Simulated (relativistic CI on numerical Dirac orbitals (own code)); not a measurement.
**Lr62+: sensitivity of the levels to the model**

Base calculation: Dirac-Coulomb-Breit CI, separate exchange-only KLI orbitals for each configuration, QED by a radiative potential, unscaled Slater integrals.

Configuration list (outside the closed core [Ar] 3d10): 4s2 4p6 4d5, 4s2 4p6 4d4 4f, 4s2 4p5 4d6, 4s2 4p5 4d5 4f, 4s 4p6 4d6, 4s 4p6 4d5 4f, 4s2 4p6 4d3 4f 5s, 4s2 4p6 4d4 5s, 4s2 4p6 4d4 5p, 4s2 4p6 4d4 5d, 4s2 4p5 4d5 5s, 4s2 4p6 4d4 5f, 4p6 4d6 4f, 4s2 4p6 4d3 5s 5p, 4s2 4p6 4d4 5g, 4s 4p6 4d4 4f 5s, 4s2 4p6 4d4 6s, 4p6 4d7, 4p5 4d8, 4p5 4d7 4f, 4s2 4p6 4d3 5s2, 4s2 4p6 4d2 4f 5s2, 4s2 4p5 4d3 4f 5s2, 4s 4p6 4d3 4f 5s2. Double excitations out of closed p, d and f shells are left out; levels of such configurations are missing from the list, as are those of other unlisted configurations, and high levels can miss mixing partners. These lack a partner that the ground configuration has and come out too high: 4s2 4p5 4d5 5s.

Variants: (1) only the first 3 configurations. Shifts of the energy above 4s2 4p6 4d5 2D_5/2, in cm⁻¹, for the lowest level and the first level of each name with at least 55 % of one term (blank where a level changes its place among those of its configuration and J or its character, or is not in the variant):

```json
{"Level": "4s2 4p6 4d5 2D_5/2", "Base": "0", "Δ(1)": "0"}
{"Level": "4s2 4p6 4d5 2D_3/2", "Base": "1002475", "Δ(1)": "-4283"}
{"Level": "4s2 4p6 4d5 4G_9/2", "Base": "1618476", "Δ(1)": "+4985"}
{"Level": "4s2 4p6 4d5 2I_13/2", "Base": "1636537", "Δ(1)": "+7724"}
{"Level": "4s2 4p6 4d5 4D_1/2", "Base": "1645999", "Δ(1)": "+2134"}
{"Level": "4s2 4p6 4d5 2G_7/2", "Base": "1700806", "Δ(1)": "+4469"}
{"Level": "4s2 4p6 4d5 4F_5/2", "Base": "1715057", "Δ(1)": "-1803"}
{"Level": "4s2 4p6 4d5 2P_3/2", "Base": "1872940", "Δ(1)": "+1169"}
```

At this charge energies of transitions that change n are usually good to better than 1 %, and those within a shell (Δn = 0) to a few per cent.

Ionisation energy from the two ground configurations alone: base 4165.24 eV. The NIST ASD value (theoretical) is 4165 eV.

LS names give the leading component of a level, which can be under half, so a name can repeat, a term be missing and a line seem to break the LS rules.

Of two timed runs behind this, the shorter took 0.44 s of wall time and the longer 13 s, on one thread of Arm Neoverse V2. The hosts were shared, so the times are rough.
